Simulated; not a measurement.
Reactions of BGaH4O, SMILES `[BH2][GaH][OH]`.

Computed with an electronic-structure code on PBE0-D4/def2-TZVP structures; ΔE is electronic, products minus reactants. CBS: MP2 limit from def2 TZ/QZ plus the TZ coupled-cluster correction, frozen cores. This one scheme is used for every species. Double bonds are as drawn, so ΔE can hold a change between cis and trans. Functionals use def2-TZVPP. def2 core potentials past Kr. For Ga, Ge, I, In, Se outer-core shells are correlated without core-valence functions, which leaves a few kJ/mol of doubt a bond. Scalar relativity is left out up to krypton. Each species was taken in one conformer, which may not be the lowest. Close contacts that the SMILES don't draw, and that count in the energies: I···B 2.50 Å in `BCI`; In···N 2.39 Å in `N[SiH2][NH][InH2]`.

| reaction | CCSD(T)/CBS(def2) (kJ/mol) |
| --- | --- |
| `[BH2][GaH][OH]` + `C/C=N/CF` → `[BH2][Ga]([OH])[F]` + `C/C=N/C` | -182 |
| `[BH2][GaH][OH]` + `[CH3][GeH3]` → `[BH2][GaH][GeH2][CH3]` + H₂O | 25 |
| `[BH2][GaH][OH]` + `NC[SiH3]` → `B[SiH2]CN` + `[OH][GaH2]` | 10 |
| `[BH2][GaH][OH]` + `[AlH2][CH2]CI` → `[OH][GaH][CH2][AlH2]` + `BCI` | -115 |
| `[BH2][GaH][OH]` + `C[SiH2]BN` → `[BH2][GaH][SiH2]C` + `NBO` | -85 |
| `[BH2][GaH][OH]` + `OB[SiH3]` → `BOB[SiH3]` + `[OH][GaH2]` | ? |
| `[BH2][GaH][OH]` + CH₄ → `[BH2][GaH][CH3]` + H₂O | 80 |
| `[BH2][GaH][OH]` + H₂Se → `[OH][GaH][SeH]` + BH₃ | ? |
| `[BH2][GaH][OH]` + `CC(O)[SeH]` → `B[Se]C(C)O` + `[OH][GaH2]` | -128 |
| `[BH2][GaH][OH]` + `N[SiH2][NH][InH2]` → `[OH][GaH][NH][InH2]` + `B[SiH2]N` | ? |

(1) Fill in the missing values. (Estimate.)

Largest T1 diagnostic: 0.016, for `[OH][GaH][NH][InH2]`.

Answers

(1) Computed: `[BH2][GaH][OH]` + `OB[SiH3]` → `BOB[SiH3]` + `[OH][GaH2]`: -122.5 kJ/mol; `[BH2][GaH][OH]` + H₂Se → `[OH][GaH][SeH]` + BH₃: -120.5 kJ/mol; `[BH2][GaH][OH]` + `N[SiH2][NH][InH2]` → `[OH][GaH][NH][InH2]` + `B[SiH2]N`: +50.2 kJ/mol.

Wall times of runs on species here (3 to 12 atoms): PBE0-D4/def2-TZVPP single point (28 runs), 0.2 to 7.5 s each on 2 to 4 threads; PBE0-D4/def2-TZVP vibrational analysis (24 runs), 0.8 s to 4.5 min each on 2 to 4 threads, plus one NVIDIA H100 GPU for one of the runs. They ran on various AMD EPYC, Arm Neoverse and Intel Xeon processors (where recorded). Some hosts and some GPUs were shared with other jobs. The program was a development build.
